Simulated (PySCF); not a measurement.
C2H4F2Si (SMILES C=C[SiH](F)F), singlet, at a GFN2-xTB geometry. Base run: CCSD(T)/def2-SVP (PySCF).

PySCF was given this input:
```python
from pyscf import gto, scf, cc

mol = gto.Mole()
mol.atom = '''
    Si    0.47489047   -0.31017260    0.29742177
    F     0.76406834    1.21301576    0.69099637
    F     1.50738104   -0.55776084   -0.90061000
    C    -1.27617208   -0.48532454   -0.33854693
    C    -2.24938366    0.38729854   -0.11418193
    H     0.89458061   -1.13472455    1.40618836
    H    -1.50102596   -1.36639331   -0.92787210
    H    -2.08561154    1.28094004    0.46584414
    H    -3.24611965    0.25345593   -0.50516931
'''
mol.basis = 'def2-svp'
mol.verbose = 4
mol.max_memory = 1800
mol.build()

mf = scf.RHF(mol)
mf.kernel()

mycc = cc.CCSD(mf, frozen=9)
mycc.kernel()
et = mycc.ccsd_t()
print('E(CCSD(T)) = %.10f' % (mycc.e_tot + et))
```

Variants of this job, named by their change:

```tsv
change	ΔE vs base (kcal/mol)	MP2 correlation (Eh)	CC correlation without the perturbative part (Eh)	basis functions	core-seconds (rough)
base	0.000	-0.72368	-0.76027	94	30
method = ccsd	11.20	-0.72368	-0.76027	94	20
method = mp2	[?]	-0.72368	-	94	3
method = cisd	82.9	-	-	94	10
```

Question: Fill in the missing entries.

Answer: 
- method = mp2, ΔE vs base (kcal/mol): 34.16
